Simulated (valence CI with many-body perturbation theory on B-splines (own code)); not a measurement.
E1 transitions of Pa⁸⁶⁺

Method: relativistic CI+MBPT: three valence electrons over a frozen Dirac-Fock core [He], a basis of 11 s, 11 p, 9 d, 7 f, 5 g, 2 h, 1 i functions for each j, with the one-electron correlation potential Σ1, the two-electron term Σ2, the three-electron term Σ3, Breit, model QED; selected CI, second order for the rest (own B-spline code, finite nucleus).

No measured spectrum was set against this ion. As an estimate, large intervals hold to a few tenths of a per cent, small ones and those within an open d or f shell to about a per cent.

Lines 201 to 250 of 269 in falling wavelength, among levels below 23894 eV, chosen from the strongest by gf and those to the six lowest levels. Wavelengths and rates use the calculated energies. Electric multipoles are in the length gauge, E1 and E2 with the static RPA response of the core. Weak lines are less certain than strong ones. Lines between different terms over intervals too small for the method are left out, as are lines whose strength nearly cancels. The highest levels of a list are the least certain.

Levels are named by their leading jj configuration (3d3/2^4 stands for four electrons in 3d with j = 3/2), which in mixed levels can hold well under half, so a name can repeat and another be missing. Letters in brackets count levels of one name in rising energy.

```tsv
λ vac (nm)	Upper	Lower	A (s⁻¹)	S (a.u.)
0.06878	(2s 2p1/2 3p1/2) J=1/2 [b]	(2s^2 2p1/2) J=1/2	7.40e+14	2.38e-04
0.06878	(2p1/2 2p3/2 3p1/2) J=5/2	(2s 2p1/2 2p3/2) J=5/2	9.10e+14	8.77e-04
0.06867	(2p1/2 2p3/2 3p1/2) J=1/2	(2s 2p1/2 2p3/2) J=3/2 [a]	1.56e+15	5.00e-04
0.06865	(2p1/2 2p3/2 3p1/2) J=3/2 [a]	(2s 2p1/2 2p3/2) J=3/2 [a]	9.27e+14	5.92e-04
0.06861	(2p1/2 2p3/2 3p1/2) J=5/2	(2s 2p1/2 2p3/2) J=3/2 [a]	1.44e+14	1.38e-04
0.06854	(2s 2p3/2 3p1/2) J=1/2	(2s^2 2p3/2) J=3/2	1.22e+15	3.88e-04
0.06854	(2s 2p3/2 3p1/2) J=3/2 [b]	(2s^2 2p3/2) J=3/2	7.64e+14	4.86e-04
0.06850	(2p1/2 2p3/2 3p1/2) J=3/2 [b]	(2s 2p1/2 2p3/2) J=5/2	1.08e+15	6.86e-04
0.06834	(2p1/2 2p3/2 3p1/2) J=3/2 [b]	(2s 2p1/2 2p3/2) J=3/2 [a]	1.07e+14	6.75e-05
0.06613	(2s 2p1/2 3d3/2) J=3/2 [a]	(2s 2p1/2^2) J=1/2	5.63e+14	3.21e-04
0.06613	(2s 2p3/2 3d3/2) J=5/2 [a]	(2s 2p1/2 2p3/2) J=3/2 [b]	2.83e+13	2.43e-05
0.06608	(2p1/2 2p3/2 3d3/2) J=5/2 [b]	(2p1/2^2 2p3/2) J=3/2	4.80e+15	4.10e-03
0.06606	(2p1/2 2p3/2 3d3/2) J=3/2 [b]	(2p1/2^2 2p3/2) J=3/2	4.29e+15	2.44e-03
0.06601	(2p1/2 2p3/2 3d3/2) J=1/2 [b]	(2p1/2^2 2p3/2) J=3/2	4.81e+15	1.36e-03
0.06593	(2s 2p1/2 3d3/2) J=3/2 [b]	(2s 2p1/2^2) J=1/2	4.56e+15	2.58e-03
0.06591	(2s 2p1/2 3d3/2) J=1/2	(2s 2p1/2^2) J=1/2	4.89e+15	1.38e-03
0.06576	(2s 2p3/2 3d3/2) J=5/2 [a]	(2s 2p1/2 2p3/2) J=5/2	2.02e+15	1.70e-03
0.06573	(2s 2p3/2 3d3/2) J=3/2 [a]	(2s 2p1/2 2p3/2) J=5/2	7.45e+14	4.18e-04
0.06573	(2s 2p3/2 3d3/2) J=7/2	(2s 2p1/2 2p3/2) J=5/2	3.83e+15	4.29e-03
0.06570	(2s 2p3/2 3d3/2) J=3/2 [b]	(2s 2p1/2 2p3/2) J=1/2	2.12e+15	1.19e-03
0.06570	(2s 2p3/2 3d3/2) J=3/2 [b]	(2s 2p1/2 2p3/2) J=3/2 [b]	1.77e+15	9.93e-04
0.06569	(2s 2p3/2 3d3/2) J=5/2 [b]	(2s 2p1/2 2p3/2) J=3/2 [b]	3.74e+15	3.13e-03
0.06564	(2s 2p3/2 3d3/2) J=1/2 [b]	(2s 2p1/2 2p3/2) J=1/2	3.47e+15	9.68e-04
0.06564	(2s 2p3/2 3d3/2) J=1/2 [b]	(2s 2p1/2 2p3/2) J=3/2 [b]	4.50e+14	1.26e-04
0.06562	(2s^2 3d3/2) J=3/2	(2s^2 2p1/2) J=1/2	3.87e+15	2.16e-03
0.06561	(2s 2p3/2 3d3/2) J=5/2 [a]	(2s 2p1/2 2p3/2) J=3/2 [a]	1.78e+15	1.49e-03
0.06558	(2s 2p3/2 3d3/2) J=3/2 [a]	(2s 2p1/2 2p3/2) J=3/2 [a]	3.01e+15	1.68e-03
0.06555	(2s 2p3/2 3d3/2) J=1/2 [a]	(2s 2p1/2 2p3/2) J=3/2 [a]	3.73e+15	1.04e-03
0.06518	(2s 2p3/2 3d3/2) J=5/2 [b]	(2s 2p1/2 2p3/2) J=3/2 [a]	4.50e+13	3.69e-05
0.06512	(2s 2p3/2 3d5/2) J=5/2 [a]	(2s 2p1/2 2p3/2) J=3/2 [b]	3.15e+13	2.57e-05
0.06509	(2s 2p3/2 3d5/2) J=3/2 [a]	(2s 2p1/2 2p3/2) J=3/2 [b]	7.88e+13	4.29e-05
0.06505	(2p1/2 2p3/2 3p3/2) J=1/2 [a]	(2s 2p1/2 2p3/2) J=3/2 [b]	1.22e+14	3.33e-05
0.06505	(2p1/2 2p3/2 3p3/2) J=5/2 [a]	(2s 2p1/2 2p3/2) J=3/2 [b]	2.46e+13	2.00e-05
0.06499	(2p1/2 2p3/2 3p3/2) J=3/2 [a]	(2s 2p1/2 2p3/2) J=3/2 [b]	4.58e+14	2.48e-04
0.06496	(2s 2p3/2 3d5/2) J=1/2	(2s 2p1/2 2p3/2) J=3/2 [b]	7.38e+13	2.00e-05
0.06496	(2s 2p1/2 3p3/2) J=3/2 [a]	(2s^2 2p1/2) J=1/2	3.41e+14	1.84e-04
0.06495	(2s 2p1/2 3d5/2) J=3/2	(2s 2p1/2^2) J=1/2	5.36e+13	2.90e-05
0.06491	(2s 2p3/2 3p3/2) J=3/2 [a]	(2s^2 2p3/2) J=3/2	7.71e+14	4.16e-04
0.06490	(2p1/2 2p3/2 3p3/2) J=3/2 [b]	(2s 2p1/2 2p3/2) J=3/2 [b]	1.20e+14	6.46e-05
0.06487	(2p1/2 2p3/2 3p3/2) J=5/2 [b]	(2s 2p1/2 2p3/2) J=3/2 [b]	4.00e+14	3.23e-04
0.06482	(2s 2p3/2 3p3/2) J=5/2 [a]	(2s^2 2p3/2) J=3/2	7.07e+14	5.70e-04
0.06481	(2s 2p1/2 3p3/2) J=3/2 [b]	(2s^2 2p1/2) J=1/2	7.73e+14	4.16e-04
0.06480	(2s 2p3/2 3p3/2) J=1/2 [a]	(2s^2 2p3/2) J=3/2	1.29e+15	3.46e-04
0.06479	(2s 2p1/2 3p3/2) J=1/2	(2s^2 2p1/2) J=1/2	1.28e+15	3.44e-04
0.06476	(2s 2p3/2 3d5/2) J=7/2 [a]	(2s 2p1/2 2p3/2) J=5/2	4.06e+13	4.35e-05
0.06475	(2p1/2 2p3/2 3p3/2) J=1/2 [b]	(2s 2p1/2 2p3/2) J=3/2 [b]	5.95e+14	1.60e-04
0.06474	(2p1/2^2 3p3/2) J=3/2	(2s 2p1/2^2) J=1/2	7.51e+14	4.02e-04
0.06470	(2p1/2 2p3/2 3p3/2) J=5/2 [a]	(2s 2p1/2 2p3/2) J=5/2	5.61e+13	4.50e-05
0.06465	(2p1/2 2p3/2 3p3/2) J=7/2	(2s 2p1/2 2p3/2) J=5/2	7.89e+14	8.42e-04
0.06464	(2p1/2 2p3/2 3p3/2) J=3/2 [a]	(2s 2p1/2 2p3/2) J=5/2	9.09e+13	4.85e-05
```

Run time: the run behind this took 5.2 min on one thread of AMD EPYC 7R43 (Zen 3). The host was shared with other jobs.
